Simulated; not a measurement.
## Redistribution: C2HBrClF3 + C2H3F → C2HClF4 + C2H3Br

Species: C2HBrClF3 (1-bromo-2-chloro-1,1,2-trifluoroethane) `FC(Cl)C(F)(F)Br`, singlet; C2H3F `C=CF`, singlet; C2HClF4 `FC(Cl)C(F)(F)F`, singlet; C2H3Br `C=CBr`, singlet. The partners trade Br for F; both sit on C, so the bond types are kept.

Shapes, held fixed at every level: PBE0-D4/def2-TZVP. Flexible molecules stand in one conformer, not always the lowest. Programs: an electronic-structure code. The zero-point and thermal change to 298 K, harmonic and unscaled (PBE0-D4/def2-TZVP), is +0.7 kJ/mol.

| level | kind | ΔH(298 K) (kJ/mol) | less CCSD(T)/def2-TZVPP | core time (sum over the molecules) |
| --- | --- | --- | --- | --- |
| HF/def2-SVP | Hartree–Fock | -81.6 | -24.2 | – |
| HF/def2-TZVPP | Hartree–Fock | -72.3 | -14.9 | – |
| SPW92/def2-TZVPP | LDA | -45.3 | +12.1 | 14 s |
| B3LYP-D4/def2-TZVPP | global hybrid | -47.1 | +10.3 | 54 s |
| BHLYP-D4/def2-TZVPP | global hybrid | -56.0 | +1.4 | 41 s |
| wB97X-V/def2-TZVPP | range-separated hybrid | -51.9 | +5.5 | 80 s |
| CCSD(T)/def2-SVP | coupled cluster or CI | -67.1 | -9.7 | 55 s |
| CCSD(T)/def2-TZVPP | coupled cluster or CI | -57.4 | 0.0 | 17 min |

The highest level, CCSD(T)/def2-TZVPP, gives ΔH(298 K) = -57.4 kJ/mol; the levels span -81.6 to -45.3. The column of differences is taken from that level and isn't an error. No measured value is set beside it here. Relativity is left out for Br. Outer-core shells of Br are correlated, in sets that cover them unevenly. Core time is wall time times threads, on shared x86 and Arm servers, and rough.

Cost: 28 timed runs behind this (inputs of 6 to 8 atoms) took 0.5 s to 4 min of wall time each (median 5.4 s), on 2 to 4 threads of various AMD EPYC, Arm Neoverse and Intel Xeon processors (where recorded), plus one NVIDIA H100 GPU for 3 of the runs. Some hosts and some GPUs were shared with other jobs. The program was a development build.
